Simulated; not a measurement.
Consider the redistribution: `[OH][InH][F]` + `O[Si@@H]1O[C@@H]1Cl` → `[OH][In]([OH])[F]` + `ClC1O[SiH2]1`.

Computed with an electronic-structure code on PBE0-D4/def2-TZVP structures; ΔE is electronic, products minus reactants. CBS: MP2 limit from def2 TZ/QZ plus the TZ coupled-cluster correction, frozen cores. DFT in def2-TZVPP. def2 core potentials past Kr. For In outer-core shells are correlated without core-valence functions, which leaves a few kJ/mol of doubt a bond. Each species was taken in one conformer, which may not be the lowest.

`[OH][InH][F]`:

Cartesian coordinates in Å:
```
O -0.376 -1.350 0.364
In 0.195 0.467 -0.127
F 2.139 0.446 -0.138
H -1.329 -1.457 0.402
H -0.629 1.895 -0.502
```

`O[Si@@H]1O[C@@H]1Cl`:

```xyz
8

O    -0.733    1.608   -0.673
Si   -0.742    0.277    0.249
O     0.540   -0.066    1.244
C     0.536   -0.986    0.121
Cl    1.884   -0.725   -1.006
H     0.081    1.806   -1.145
H    -2.096    0.116    0.791
H     0.530   -2.029    0.418
```

`[OH][In]([OH])[F]`:

Cartesian coordinates in Å:
```
O 1.478 0.866 -0.049
In -0.164 -0.175 0.249
O -1.563 -0.556 -1.066
F -0.397 -0.884 2.041
H 2.012 0.917 0.749
H -1.366 -0.168 -1.923
```

`ClC1O[SiH2]1`:

Cartesian coordinates in Å:
```
Cl 0.365 -1.954 1.150
C 0.530 -0.272 0.647
O 0.978 -0.101 -0.703
Si -0.590 0.472 -0.566
H 1.131 0.261 1.376
H -1.653 -0.338 -1.189
H -0.762 1.932 -0.714
```

Problem. Is it downhill or uphill in electronic energy at CCSD(T)/CBS, and by how much? (Best estimate.)

Solution. The calculation gave: Uphill: ΔE = +102.1 kJ/mol.

Problem. What do these levels give: PBE-D4, r2SCAN-D4, ωB97X-V, ωB97M-V, B2PLYP, PBE0, MP2/def2-TZVPP, SCS-MP2/def2-TZVPP, CCSD/def2-TZVPP, SCS-MP2/def2-QZVPP, HF/CBS(def2), MP2/CBS(def2)? (Estimate.)

Solution. Computed: PBE-D4 98.6, r2SCAN-D4 109.2, ωB97X-V 106.7, ωB97M-V 112.2, B2PLYP 103.5, PBE0 106.3, MP2/def2-TZVPP 103.9, SCS-MP2/def2-TZVPP 102.1, CCSD/def2-TZVPP 107.5, SCS-MP2/def2-QZVPP 101.1, HF/CBS(def2) 115.8, MP2/CBS(def2) 101.7 kJ/mol.

Largest T1 diagnostic among the species: 0.017.

In def2-TZVPP, CCSD(T) changes the Hartree–Fock value by −11.3 kJ/mol (the triples alone add −3.1 kJ/mol) and MP2 changes it by −11.7 kJ/mol. From PBE to PBE0 (25 % exact exchange), in def2-TZVPP and without D4, ΔE moves by +9.2 kJ/mol.

Wall times of runs on species here (5 to 8 atoms): PBE-D4/def2-TZVPP single point (4 runs), 1.1 to 3.8 s each on 2 threads; r2SCAN-D4/def2-TZVPP single point (4 runs), 2.1 to 8 s each on 2 threads; B97M-V/def2-TZVPP single point (3 runs), 5.5 to 15 s each on 2 threads; CCSD(T)/def2-QZVPP single point, 10 s on one NVIDIA H100 GPU, with 2 threads; PBE0-D4/def2-TZVP relaxation (4 runs), 9 to 54 s each on 2 threads; PBE0-D4/def2-TZVP vibrational analysis (3 runs), 67 s to 3.1 min each on 2 threads. They ran on various AMD EPYC and Arm Neoverse processors (where recorded). Some hosts and some GPUs were shared with other jobs. The program was a development build.
